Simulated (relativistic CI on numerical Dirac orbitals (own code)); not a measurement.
## Magnetism of Cm5+, 5f5, in a crystal field

Calculated by Dirac-Coulomb-Breit CI, KLI orbitals optimised for each configuration, a model potential for QED, one configuration in a parametric crystal field, unscaled Slater integrals (own radial code). With so little scaling, terms lie 10 to 35 % too far apart, which can change the order of excited levels.

Field parameters in Wybourne normalisation. The field is a parameter set, without covalency.

S is read from ⟨S²⟩ = S(S + 1).

Powder χT (cm³ K mol⁻¹) by Van Vleck's formula, with temperature-independent terms:

```
                                                     Field     2 K     5 K    10 K    20 K   50 K  100 K  200 K  300 K
D3h, B20 = -700, B40 = -1850, B60 = -2900, B66 = 2420 cm⁻¹   0.107   0.109   0.111   0.116  0.132  0.154  0.184  0.204
D3h, B20 = 1310, B40 = -2660, B60 = -1300, B66 = 2570 cm⁻¹  0.0788  0.0809  0.0846  0.0918  0.113  0.141  0.175  0.198
```

(1) For D3h, B20 = 1310, B40 = -2660, B60 = -1300, B66 = 2570 cm⁻¹: what effective moment follows at 300 K?

## Answers

(1) μ_eff = √(8χT) = 1.26 μB. The LS value g√(J(J + 1)) of the free ion's 6H°_5/2 level is 0.85 μB. The level holds only 72 % of that term, so intermediate coupling accounts for much of any difference.
